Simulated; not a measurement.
Reactions of `F[SiH](S)[GaH2]`.

Program: an electronic-structure code. Geometries: PBE0-D4/def2-TZVP. ΔE: electronic, gas phase. CCSD(T)/CBS is the MP2 limit (def2-TZVPP, def2-QZVPP) plus CCSD(T) − MP2 in def2-TZVPP, frozen cores. This one scheme is used for every species. Open shells (•) are unrestricted, without spin–orbit coupling. Elements past krypton have def2 core potentials. For Ga, Ge, Mo outer-core shells are correlated without core-valence functions, which leaves a few kJ/mol of doubt a bond. Scalar relativity is left out up to krypton. Each species was taken in one conformer, which may not be the lowest. Close contacts that the SMILES don't draw, and that count in the energies: Ga···S 2.70 Å in `N[SiH](S)[GaH2]`; Ga···S 2.65 Å in `F[SiH](S)[O][GaH2]`; Ga···O 2.19 Å in `COB[O][GaH2]`.

Problem. Order these by ΔE at CCSD(T)/CBS, lowest first. (An estimate is asked.)
A. `F[SiH](S)[GaH2]` → `[SH][GaH2]` + `F[SiH]`
B. `F[SiH](S)[GaH2]` + `COBO[SiH3]` → `COB[O][GaH2]` + `F[SiH]([SiH3])S`
C. `F[SiH](S)[GaH2]` + `CNCOC` → `CN[SiH](F)S` + `CO[CH2][GaH2]`
D. `F[SiH](S)[GaH2]` → `[F][GaH2]` + `[SiH]S`
E. `F[SiH](S)[GaH2]` + `[OH][GaH2]` → `F[SiH](S)[O][GaH2]` + `[GaH3]`
F. `F[SiH](S)[GaH2]` + `[SiH3]C[CH2][GeH3]` → `F[SiH](S)[GeH3]` + `[SiH3]C[CH2][GaH2]`
G. `F[SiH](S)[GaH2]` + `[NH2][Mo](=[O])([OH])=[S]` → `N[SiH](S)[GaH2]` + `[O]=[Mo]([OH])([F])=[S]`
H. `F[SiH](S)[GaH2]` → `[GaH2]`• + `F[SiH]S`•

Solution. E (-130.6 kJ/mol), C (-65.5 kJ/mol), F (-8.3 kJ/mol), B (+12.6 kJ/mol), G (+39.6 kJ/mol), A (+173.4 kJ/mol), D (+213.7 kJ/mol), H (+314.3 kJ/mol).

Largest T1 diagnostic: 0.025, for `[O]=[Mo]([OH])([F])=[S]`.

Wall-clock times of runs on species here (3 to 14 atoms): PBE0-D4/def2-TZVPP single point (22 runs), 0.4 to 7 s each on 2 to 4 threads, plus one NVIDIA H100 GPU for one of the runs; PBE0-D4/def2-TZVP vibrational analysis (19 runs), 3.7 s to 3.8 min each on 2 to 4 threads, plus one NVIDIA H100 GPU for one of the runs. They ran on various AMD EPYC, Arm Neoverse and Intel Xeon processors (where recorded). Some hosts and some GPUs were shared, and the program was a development build.
